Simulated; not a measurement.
All-electron atom: the berkelium ion Bk3+ in [Rn] 5f8.

Method: Dirac Kohn-Sham, exchange-only LDA, spin-unpolarised, spherical densities, finite nucleus; open shells fill j = l - 1/2 first; Fermi nuclear charge, rms radius 5.82 fm (estimated from 0.836 A^(1/3) + 0.57 fm); computed with a radial shooting solver on a logarithmic mesh with Libxc functionals.

Energy parts (hartree):
| part | energy |
|---|---|
| total | -32171.6020 |
| kinetic | 40559.9359 |
| electron-nucleus | -84048.2858 |
| Hartree | 11818.3350 |
| exchange | -501.5871 |

Orbitals (lengths in bohr, moments of r in powers of bohr):
\begin{tabular}{lrrrr}
orbital & occ. & eigenvalue (hartree) & <r^2> & small-component weight \\ \hline
1s1/2 & 2 & -4837.288 & 0.0002252 & 1.44e-01 \\
2s1/2 & 2 & -922.9194 & 0.003285 & 3.43e-02 \\
2p1/2 & 2 & -893.0782 & 0.002231 & 3.46e-02 \\
2p3/2 & 4 & -709.6719 & 0.003389 & 2.86e-02 \\
3s1/2 & 2 & -237.5825 & 0.02130 & 1.19e-02 \\
3p1/2 & 2 & -223.6498 & 0.01899 & 1.19e-02 \\
3p3/2 & 4 & -180.8132 & 0.02504 & 1.01e-02 \\
3d3/2 & 4 & -158.6005 & 0.01866 & 9.98e-03 \\
3d5/2 & 6 & -150.1757 & 0.02025 & 9.55e-03 \\
4s1/2 & 2 & -63.03244 & 0.09768 & 4.40e-03 \\
4p1/2 & 2 & -56.59386 & 0.09660 & 4.31e-03 \\
4p3/2 & 4 & -45.12039 & 0.1230 & 3.62e-03 \\
4d3/2 & 4 & -34.84806 & 0.1206 & 3.41e-03 \\
4d5/2 & 6 & -32.77801 & 0.1288 & 3.25e-03 \\
4f5/2 & 6 & -19.23414 & 0.1186 & 2.91e-03 \\
4f7/2 & 8 & -18.67085 & 0.1225 & 2.84e-03 \\
5s1/2 & 2 & -15.06755 & 0.4050 & 1.50e-03 \\
5p1/2 & 2 & -12.45025 & 0.4338 & 1.40e-03 \\
5p3/2 & 4 & -9.54433 & 0.5533 & 1.15e-03 \\
5d3/2 & 4 & -5.69291 & 0.6791 & 9.37e-04 \\
5d5/2 & 6 & -5.25988 & 0.7291 & 8.80e-04 \\
6s1/2 & 2 & -2.95117 & 1.942 & 3.68e-04 \\
6p1/2 & 2 & -2.16850 & 2.395 & 2.98e-04 \\
6p3/2 & 4 & -1.69168 & 3.241 & 2.19e-04 \\
5f5/2 & 6 & -1.12861 & 1.620 & 4.54e-04 \\
5f7/2 & 2 & -1.07117 & 1.720 & 4.32e-04 \\
\end{tabular}

The highest occupied level is 5f7/2 at -29.148 eV. Summed over all electrons, <r^2> = 50.01 bohr^2, which gives a Langevin (diamagnetic) susceptibility term of -39.6 x 10^-6 cm^3/mol. The density falls to 0.001 e/bohr^3 at r = 3.44 bohr.

The run behind this needed 0.1 s on one thread (processor not recorded).
